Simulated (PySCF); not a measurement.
Several orderings of computed values.

Species are written as SMILES; each is one conformer at its optimised geometry, gas phase, non-relativistic unless stated. Electronic properties by PySCF.

The conformers computed, where there is a choice (atom-mapped SMILES and torsion angles):
- `[CH3:1]/[CH:2]=[N:3]/[Si@H:4]([CH3:5])[CH2:6][N:7]([CH3:8])[CH3:9]`: C2–N3–Si4–C5 5°, N3–Si4–C6–N7 -146°, Si4–C6–N7–C8 -58°
- `[CH2:1]=[CH:2][C@@H:3]1[CH2:4][C@@H:5]([F:6])[C@@H:7]1[O:8][CH2:9][F:10]`: C1–C2–C3–C4 -130°, C5–C7–O8–C9 83°, C7–O8–C9–F10 71°
- `[CH3:1]/[CH:2]=[N:3]\[Si:4]([CH3:5])([CH3:6])[N:7]([CH3:8])[CH3:9]`: C2–N3–Si4–C5 -78°, N3–Si4–N7–C8 -166°
- `[NH:1][SiH:2]1[CH:3]=[CH:4][CH:5]=[CH:6]1`: H–N1–Si2–C3 -134°
- `[F:1][CH2:2][C@@H:3]1[O:4][C@H:5]([F:6])[C@@H:7]1[CH:8]1[CH2:9][CH2:10]1`: F1–C2–C3–O4 -170°, C5–C7–C8–C9 -176°
- `[CH3:1]/[N:2]=[CH:3]\[C@@:4]([CH3:5])([NH:6][CH3:7])[SiH2:8][CH3:9]`: N2–C3–C4–C5 40°, C3–C4–N6–C7 -67°, C3–C4–Si8–C9 -53°
- `[CH3:1][N:2]([CH3:3])[CH2:4]/[CH:5]=[N:6]\[SiH:7]([CH3:8])[CH3:9]`: C1–N2–C4–C5 -167°, N2–C4–C5–N6 -147°, C5–N6–Si7–C8 -115°
- `[CH:1]#[C:2][SiH2:3][S:4][Si@H:5]([CH3:6])[CH2:7][CH2:8][CH3:9]`: C2–Si3–S4–Si5 -43°, Si3–S4–Si5–C6 -44°, S4–Si5–C7–C8 64°, Si5–C7–C8–C9 -178°
- `[CH3:1][C:2]#[C:3][C@@H:4]([SiH3:5])[SiH2:6]/[CH:7]=[CH:8]/[CH2:9][F:10]`: C3–C4–Si6–C7 -176°, C4–Si6–C7–C8 -107°, C7–C8–C9–F10 -138°

The conformers of `CC(C)[C@@H]1O[Si@@H](F)O[SiH2]1` and `C[C@@H]1C[C@]12[C@@H](F)CO[C@@H]2F` aren't listed.

Question: Rank by HOMO–LUMO gap, highest first (PBE0/pcSseg-1 at GFN2-xTB geometries).
A. `C/C=N\[Si](C)(C)N(C)C`
B. `N(=C\C)/[Si@H](C)CN(C)C`
C. `C=C[C@@H]1C[C@@H](F)[C@@H]1OCF`
D. `CC(C)[C@@H]1O[Si@@H](F)O[SiH2]1`

Answer: D (8.20 eV), C (7.83 eV), A (5.76 eV), B (5.35 eV).

Question: Rank by smallest rotational constant, lowest first (GFN2-xTB).
A. `[NH][SiH]1C=CC=C1` [radical]
B. `C/C=N\[Si](C)(C)N(C)C`
C. `C#C[SiH2]S[Si@H](C)CCC`
D. `C=C[C@@H]1C[C@@H](F)[C@@H]1OCF`
E. `C/C=N/[Si@H](C)CN(C)C`
F. `CN(C)C/C=N\[SiH](C)C`
G. `C/N=C\[C@@](C)(NC)[SiH2]C`
H. `FC[C@@H]1O[C@H](F)[C@@H]1C1CC1`

Answer: C (0.426 GHz), F (0.514 GHz), E (0.565 GHz), D (0.672 GHz), H (0.806 GHz), G (0.869 GHz), B (0.929 GHz), A (2.147 GHz).

Q: By how much do the two ends of that ranking differ?

A: By 1.721 GHz, between `[NH][SiH]1C=CC=C1` [doublet state] and `C#C[SiH2]S[Si@H](C)CCC`.

Question: Rank by HOMO energy, lowest first (PBE0/pcSseg-1 at GFN2-xTB geometries).
A. `C[C@H]1[C@@]2([C@H](CO[C@@H]2F)F)C1`
B. `C=C[C@@H]1C[C@@H](F)[C@@H]1OCF`
C. `C/C=N/[Si@H](C)CN(C)C`
D. `C[Si](/N=C\C)(C)N(C)C`

Answer: A (-8.28 eV), B (-7.58 eV), D (-6.09 eV), C (-5.61 eV).

Q: By how much do the two ends of that ranking differ?

A: By 2.67 eV, between `C/C=N/[Si@H](C)CN(C)C` and `C[C@@H]1C[C@]12[C@@H](F)CO[C@@H]2F`.

Question: Rank by dipole moment, lowest first (PBE0/pcSseg-1 at GFN2-xTB geometries).
A. `C=C[C@@H]1C[C@@H](F)[C@@H]1OCF`
B. `C/N=C\[C@@](C)(NC)[SiH2]C`
C. `C#C[SiH2]S[Si@H](C)CCC`
D. `CC#C[C@@H]([SiH3])[SiH2]/C=C/CF`

Answer: D (1.50 D), A (1.79 D), C (2.05 D), B (2.35 D).

Q: By how much do the two ends of that ranking differ?

A: By 0.85 D, between `C/N=C\[C@@](C)(NC)[SiH2]C` and `CC#C[C@@H]([SiH3])[SiH2]/C=C/CF`.

Run times: 11 timed runs behind this (inputs of 12 to 25 atoms) needed 45 s to 3.5 min of wall time each (median 83 s), on one thread of various Arm Neoverse and Intel Xeon processors. The hosts were shared, so the times are rough.
